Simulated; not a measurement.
Reactions of CH$_{4}$ClFN$_{2}$Si, SMILES `N=C(F)[SiH](N)Cl`.

Computed with an electronic-structure code on PBE0-D4/def2-TZVP structures; ΔE is electronic, products minus reactants. CBS: MP2 limit from def2 TZ/QZ plus the TZ coupled-cluster correction, frozen cores. This one scheme is used for every species, atoms too. For atomizations the MP2-based limit and the directly extrapolated one differ by several kJ/mol either way, and by 10 to 25 for some Ge, Se and Sn compounds, so smaller differences from it don't rank the levels. Functionals use def2-TZVPP. Open shells (•) are unrestricted, without spin–orbit coupling. Spin–orbit coupling would lower the free atoms: a little for C, Cl, F, Si. Bonds to Br are less sure, by a few kJ/mol each and by 10 to 20 or more in all where they break to atoms, as the def2 sets lack core-valence functions. Scalar relativity is left out up to krypton. Each species was taken in one conformer, which may not be the lowest.

```tsv
reaction	HF/CBS(def2) (eV)	PBE0-D4 (eV)	PBE-D4 (eV)
`N=C(F)[SiH](N)Cl` + `N[SiH](O)[SiH3]` → `N[Si@H](Cl)[Si@@H](N)O` + `N=C(F)[SiH3]`	0.14	0.09	0.07
`N=C(F)[SiH](N)Cl` + `N[SiH3]` → `N[SiH](Cl)N[SiH3]` + `N=CF`	-0.93	-0.79	-0.71
`N=C(F)[SiH](N)Cl` + CH₃OH → `CO[SiH](N)Cl` + `N=CF`	-1.35	-1.07	-0.99
`N=C(F)[SiH](N)Cl` + H₂O → `N[SiH](O)Cl` + `N=CF`	-1.39	-1.07	-1.00
`N=C(F)[SiH](N)Cl` → `N=C(N)F` + `[SiH]Cl`	2.46	2.64	2.53
`N=C(F)[SiH](N)Cl` + NH₃ → `N[SiH](N)Cl` + `N=CF`	-0.89	-0.67	-0.59
`N=C(F)[SiH](N)Cl` → `N=C(F)Cl` + `N[SiH]`	3.36	3.37	3.18
`N=C(F)[SiH](N)Cl` + `[SiH3]S` → `N[SiH](S)Cl` + `N=C(F)[SiH3]`	0.04	0.01	0.00
`N=C(F)[SiH](N)Cl` → C• + Cl• + F• + 4 H• + 2 N• + Si•	25.77	38.40	39.60
`N=C(F)[SiH](N)Cl` + HBr → `N[SiH](Cl)Br` + `N=CF`	-1.11	-0.99	-0.93
```

(1) Give the CCSD(T)/CBS values in the same order. (An estimate is asked.)

Largest T1 diagnostic: 0.015, for `N[SiH]`.

Results:

(1) The program gave: 0.10, -0.84, -1.14, -1.11, 2.74, -0.70, 3.41, 0.00, 38.29, -0.99 eV.

Wall-clock times of runs on species here (2 to 13 atoms): PBE-D4/def2-TZVPP single point (21 runs), 0.25 to 9.5 s each on 2 to 4 threads, plus one NVIDIA H100 GPU for one of the runs; PBE0-D4/def2-TZVP vibrational analysis (19 runs), 0.8 s to 2.7 min each on 2 to 4 threads. They ran on various AMD EPYC, Arm Neoverse and Intel Xeon processors (where recorded). Some hosts and some GPUs were shared, and the program was a development build.
